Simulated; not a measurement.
Reaction (formal exchange of groups at the Si–C bond): `C[SiH](C)CCl` + `[CH3][AlH][Cl]` → `C[SiH](C)[AlH][Cl]` + `CCCl`

Calculated with an electronic-structure code (gas phase, PBE0-D4/def2-TZVP geometries, no zero-point term in ΔE). CBS: MP2 limit from def2 TZ/QZ plus the TZ coupled-cluster correction, frozen cores. DFT in def2-TZVPP. B3LYP here is the variant with VWN-RPA as its local correlation; programs differ in this. Each species was taken in one conformer, which may not be the lowest.

CCSD(T)/CBS gives +9.6 kcal/mol.

Another level gave +10.1 kcal/mol. Which?
A. PBE0/def2-TZVPP
B. ωB97M-V/def2-TZVPP
C. SCS-MP2/def2-TZVPP
D. B3LYP/def2-TZVPP

C. SCS-MP2/def2-TZVPP 10.1, ωB97M-V 11.8, PBE0 6.9, B3LYP 8.6 kcal/mol.

Largest T1 diagnostic among the species: 0.010.

In def2-TZVPP, CCSD(T) changes the Hartree–Fock value by +0.9 kcal/mol (the triples alone add +0.1 kcal/mol) and MP2 changes it by +2.9 kcal/mol. The D4 term adds +0.9 kcal/mol with B3LYP and +0.5 kcal/mol with PBE0; it sums over pairs of atoms, weighted by their polarisabilities, and B3LYP, whose exchange is more repulsive, gets the larger term.

CCSD(T)/CBS has its own doubt, a few kJ/mol and more with outer-core shells, so smaller differences from it don't rank the levels.

Wall-clock times of runs on species here (7 to 14 atoms): PBE0-D4/def2-TZVPP single point (4 runs), 2 to 4.9 s each; CCSD(T)/def2-TZVPP single point (4 runs), 16 s to 6 min each. They ran on 2 to 4 threads of Arm Neoverse V1 or Intel Xeon at 2.6 GHz (where recorded). Some hosts were shared with other jobs. The program was a development build.
